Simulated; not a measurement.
Q: At IV, 82 electrons, occupied as [Xe] 4f14 5d10 6s1 6p3 (not the ground configuration). All-electron calculation, Dirac Kohn-Sham, PBEsol, spin-unpolarised, spherical densities, point nucleus; open shells fill j = l - 1/2 first. Program: a radial shooting solver on a logarithmic mesh with Libxc functionals. Some entries of the table are withheld. Estimate them.

orbital  occ.  eigenvalue (eV)  <r> (bohr)  <1/r> (bohr^-1)
1s1/2       2        -95757.95     0.01528            107.4
2s1/2       2        -17368.99     0.06357            26.71
2p1/2       2        -16702.44     0.05197            26.64
2p3/2       4        -14103.04     0.06127            20.80
3s1/2       2        -4260.555      0.1653            9.776
3p1/2       2        -3959.219      0.1560            9.680
3p3/2       4        -3373.263      0.1729            8.147
3d3/2       4        -2883.671      0.1498            8.050
3d5/2       6        -2760.464      0.1549            7.718
4s1/2       2        -1026.886      0.3631            4.166
4p1/2       2        -894.8263      0.3633              (1)
4p3/2       4        -748.3865      0.3984              (2)
4d3/2       4              (3)      0.4001            3.334
4d5/2       6              (4)      0.4111            3.218
4f5/2       6              (5)      0.4149            2.906
4f7/2       8              (6)      0.4208            2.862
5s1/2       2              (7)      0.7887            1.773
5p1/2       2        -169.7635      0.8339            1.655
5p3/2       4        -139.7892      0.9192            1.460
5d3/2       4         -72.5953       1.093            1.205
5d5/2       6         -68.6115       1.128            1.163
6s1/2       1         -47.7630       1.843           0.7068
6p1/2       2         -35.8863       2.091              (8)
6p3/2       1         -31.5819       2.303              (9)

A: 
(1) 4p1/2 <1/r> (bohr^-1): 4.055
(2) 4p3/2 <1/r> (bohr^-1): 3.525
(3) 4d3/2 eigenvalue (eV): -534.6421
(4) 4d5/2 eigenvalue (eV): -507.3416
(5) 4f5/2 eigenvalue (eV): -228.7083
(6) 4f7/2 eigenvalue (eV): -222.2116
(7) 5s1/2 eigenvalue (eV): -216.9814
(8) 6p1/2 <1/r> (bohr^-1): 0.6157
(9) 6p3/2 <1/r> (bohr^-1): 0.5521

Run time: the run behind this took 0.23 s (wall time) on one thread (processor not recorded).
